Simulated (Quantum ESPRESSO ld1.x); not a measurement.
Values are calculated unless marked as measured or tabulated.
Task: Species: the protactinium ion Pa3+. Configuration: [Rn] 5f1 6d0.5 7s0.5 (fractional occupations, a model configuration). Level of theory: Dirac Kohn-Sham, revPBE, spin-unpolarised, spherical densities, point nucleus; open shells are shared between the two j in proportion to 2j + 1 (ld1.x of Quantum ESPRESSO 7.5). Some entries of the table are withheld. Estimate them.

| orbital | occ. | eigenvalue (eV) | <r> (bohr) | <1/r> (bohr^-1) |
|---|---|---|---|---|
| 1s1/2 | 2 | (1) | (2) | 120.7 |
| 2s1/2 | 2 | -21005.2 | 0.05744 | 30.41 |
| 2p1/2 | 2 | -20241.8 | 0.04660 | 30.29 |
| 2p3/2 | 4 | -16614.4 | 0.05670 | 22.50 |
| 3s1/2 | 2 | -5302.64 | 0.1495 | 11.07 |
| 3p1/2 | 2 | -4957.25 | 0.1406 | 10.96 |
| 3p3/2 | 4 | -4123.86 | 0.1588 | 8.902 |
| 3d3/2 | 4 | -3577.47 | 0.1370 | 8.805 |
| 3d5/2 | 6 | -3407.53 | 0.1424 | 8.386 |
| 4s1/2 | 2 | -1361.88 | 0.3256 | 4.739 |
| 4p1/2 | 2 | -1207.05 | 0.3242 | 4.624 |
| 4p3/2 | 4 | -991.026 | 0.3605 | 3.917 |
| 4d3/2 | 4 | -744.590 | 0.3578 | 3.735 |
| 4d5/2 | 6 | -704.764 | 0.3688 | 3.588 |
| 4f5/2 | 6 | -381.281 | 0.3596 | (3) |
| 4f7/2 | 8 | -371.014 | 0.3651 | (4) |
| 5s1/2 | 2 | -321.441 | 0.6823 | (5) |
| 5p1/2 | 2 | -262.013 | 0.7112 | 1.978 |
| 5p3/2 | 4 | -211.687 | 0.7898 | 1.719 |
| 5d3/2 | 4 | -124.854 | 0.8881 | 1.496 |
| 5d5/2 | 6 | -117.390 | 0.9159 | 1.443 |
| 6s1/2 | 2 | -71.5103 | 1.487 | 0.8949 |
| 6p1/2 | 2 | -54.0015 | 1.646 | 0.7993 |
| 6p3/2 | 4 | -45.0863 | 1.845 | 0.6989 |
| 5f5/2 | 0.428571 | -28.7265 | 1.401 | 0.9371 |
| 5f7/2 | 0.571429 | -27.8975 | 1.431 | 0.9173 |
| 6d3/2 | 0.2 | -24.2830 | 2.458 | 0.5173 |
| 6d5/2 | 0.3 | -23.4071 | 2.537 | 0.5000 |
| 7s1/2 | 0.5 | -22.5785 | 3.284 | (6) |

Result: 
(1) 1s1/2 eigenvalue (eV): -112824
(2) 1s1/2 <r> (bohr): 0.01386
(3) 4f5/2 <1/r> (bohr^-1): 3.315
(4) 4f7/2 <1/r> (bohr^-1): 3.260
(5) 5s1/2 <1/r> (bohr^-1): 2.091
(6) 7s1/2 <1/r> (bohr^-1): 0.3904

Timing: the run behind this took 1 s of wall time on one thread (processor not recorded).
